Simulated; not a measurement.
Reaction (isomerisation): `O[SiH](F)C[SiH3]` → `C[SiH2]O[SiH2]F`

Gas-phase electronic energies from the program, PBE0-D4/def2-TZVP geometries. CCSD(T)/CBS adds triple-zeta CCSD(T) − MP2 to the extrapolated MP2 energy (def2 sets, frozen cores). DFT in def2-TZVPP. B3LYP here is the variant with VWN-RPA as its local correlation; programs differ in this. One conformer a species, not always the lowest.

CCSD(T)/CBS gives -1.03 eV.

Question: Another level gave -1.01 eV. Which?
A. PBE/def2-TZVPP
B. PBE0/def2-TZVPP
C. B3LYP-D4/def2-TZVPP
D. ωB97X-V/def2-TZVPP

Answer: D. ωB97X-V -1.01, PBE0 -0.94, PBE -0.89, B3LYP-D4 -1.06 eV.

Largest T1 diagnostic among the species: 0.011.

From PBE to PBE0 (25 % exact exchange), in def2-TZVPP and without D4, ΔE moves by −0.05 eV. In def2-TZVPP, CCSD(T) changes the Hartree–Fock value by +0.25 eV (the triples alone add +0.04 eV) and MP2 changes it by +0.23 eV.

CCSD(T)/CBS has its own doubt, a few kJ/mol and more with outer-core shells, so smaller differences from it don't rank the levels.

Wall-clock times of runs on species here (12 atoms): PBE0-D4/def2-TZVPP single point (2 runs), 5.5 to 6 s each; CCSD(T)/def2-TZVPP single point (2 runs), 4.8 to 6.1 min each. They ran on 4 threads of Arm Neoverse N1 or Arm Neoverse V1. The hosts were shared, so the times are rough. The program was a development build.
